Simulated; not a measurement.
Reactions of FH₆NOSi₂, SMILES `O[SiH2]N[SiH2]F`.

Calculated with an electronic-structure code (gas phase, PBE0-D4/def2-TZVP geometries, no zero-point term in ΔE). CBS: MP2 limit from def2 TZ/QZ plus the TZ coupled-cluster correction, frozen cores. This one scheme is used for every species. DFT in def2-TZVPP. No spin–orbit coupling; open shells (•) take unrestricted orbitals. For Ga outer-core shells are correlated without core-valence functions, which leaves a few kJ/mol of doubt a bond. Scalar relativity is left out up to krypton. One conformer a species, not always the lowest.

| reaction | CCSD(T)/CBS(def2) (eV) |
| --- | --- |
| `O[SiH2]N[SiH2]F` + HCl → `O[SiH2]N[SiH2]Cl` + H–F | 0.44 |
| `O[SiH2]N[SiH2]F` + `N[Si](O)(F)F` → `O[SiH2]N[Si](O)(F)F` + `N[SiH2]F` | 0.00 |
| `O[SiH2]N[SiH2]F` + CH₃OH → `CO[SiH2]N[SiH2]F` + H₂O | -0.01 |
| `O[SiH2]N[SiH2]F` + `C[O][Ga]([F])[F]` → `CO[SiH2]N[SiH2]O` + `[F][Ga]([F])[F]` | ? |
| `O[SiH2]N[SiH2]F` → `[NH][SiH2]O`• + `F[SiH2]`• | 5.44 |
| `O[SiH2]N[SiH2]F` + HCl → `F[SiH2]N[SiH2]Cl` + H₂O | ? |
| `O[SiH2]N[SiH2]F` + `F[SiH2]P[SiH3]` → `O[SiH2]P[SiH3]` + `F[SiH2]N[SiH2]F` | -0.05 |

(1) Fill in the missing values. (Estimate.)

Largest T1 diagnostic: 0.015, for `[F][Ga]([F])[F]`.

Results:

(1) The program gave: `O[SiH2]N[SiH2]F` + `C[O][Ga]([F])[F]` → `CO[SiH2]N[SiH2]O` + `[F][Ga]([F])[F]`: +0.33 eV; `O[SiH2]N[SiH2]F` + HCl → `F[SiH2]N[SiH2]Cl` + H₂O: -0.01 eV.

Wall-clock times of runs on species here (2 to 15 atoms): PBE0-D4/def2-TZVPP single point (19 runs), 0.15 to 7 s each on 2 to 4 threads, plus one NVIDIA H100 GPU for 3 of the runs; PBE0-D4/def2-TZVP vibrational analysis (13 runs), 0.8 s to 5.2 min each on 2 to 4 threads. They ran on various AMD EPYC, Arm Neoverse and Intel Xeon processors (where recorded). Some hosts and some GPUs were shared, and the program was a development build.
